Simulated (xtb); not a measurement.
H7Si3, charge +1, singlet, at a GFN2-xTB geometry (a state made from the parent by changing its charge). Base run: GFN0-xTB (xtb 6.7.1).

Here is a job for xtb.
```
$ xtb mol.xyz --gfn 0 --chrg 1 --json

# file mol.xyz
10

Si     1.99021143     0.48810223    -0.27569413
Si     0.02973324    -0.83196335    -0.18771791
Si    -1.95702212     0.31208490     0.45284327
H      3.42755488     0.24164392    -0.08415758
H      2.00307832     1.91755025    -0.60949375
H      0.09035199    -1.37894484    -1.55796462
H      0.50634798    -1.92392707     0.68489403
H     -3.04730110    -0.65603819     0.44410341
H     -2.15722693     1.38834973    -0.51630882
H     -1.70372071     0.85623309     1.78689012
```

Each row names what was changed in the base input (with any setting that the change needs).

| change | ΔE vs base (kcal/mol) | HOMO-LUMO gap (eV) |
|---|---|---|
| base | 0.000 | 1.62 |
| etemp = 1000 | -0.001 | 1.62 |
| etemp = 3000 | -1.05 | 1.62 |
